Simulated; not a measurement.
Reactions of AlFGeH₂O, SMILES `[F][GeH]1[O][AlH]1`.

Isolated molecules relaxed with PBE0-D4/def2-TZVP; ΔE leaves out vibrations. CCSD(T)/CBS is the MP2 limit (def2-TZVPP, def2-QZVPP) plus CCSD(T) − MP2 in def2-TZVPP, frozen cores. This one scheme is used for every species, atoms too. DFT in def2-TZVPP. No spin–orbit coupling; open shells (•) take unrestricted orbitals. Spin–orbit coupling would lower the free atoms: a little for Al, F, O; clearly for Ge. For Ge outer-core shells are correlated without core-valence functions, so the limit isn't a true one: a few kJ/mol of doubt a bond, and 10 to 20 or more in all where bonds break to atoms. Scalar relativity is left out up to krypton. One conformer a species, not always the lowest.

```
                                                               reaction  CCSD(T)/CBS(def2) (kJ/mol)
              `[F][GeH]1[O][AlH]1` + NH₃ → `[NH2][GeH]1[O][AlH]1` + H–F                          51
   `[F][GeH]1[O][AlH]1` + `OC(O)CF` → `[OH][GeH]1[O][AlH]1` + `OC(F)CF`                          30
                      `[F][GeH]1[O][AlH]1` → Al• + F• + Ge• + 2 H• + O•                        1885
`[F][GeH]1[O][AlH]1` + `CC(C)=CN` → `[NH2][GeH]1[O][AlH]1` + `CC(C)=CF`                           ?
               `[F][GeH]1[O][AlH]1` + H₂O → `[OH][GeH]1[O][AlH]1` + H–F                          31
```

Fill in the missing values. (Best estimate.)

Computed: `[F][GeH]1[O][AlH]1` + `CC(C)=CN` → `[NH2][GeH]1[O][AlH]1` + `CC(C)=CF`: +73.3 kJ/mol.

Largest T1 diagnostic: 0.018, for Al•.

Wall-clock times of runs on species here (2 to 14 atoms): CCSD(T)/def2-QZVPP single point (3 runs), 0.75 to 10 s each on 2 threads; PBE0-D4/def2-TZVP relaxation (10 runs), 0.76 to 53 s each on 2 to 4 threads; MP2/def2-QZVPP single point (7 runs), 18 to 34 s each on 2 to 4 threads; CCSD(T)/def2-TZVPP single point (10 runs), 0.25 s to 3.7 min each on 2 to 4 threads. They ran on various AMD EPYC, Arm Neoverse and Intel Xeon processors (where recorded). Some hosts were shared, and the program was a development build.
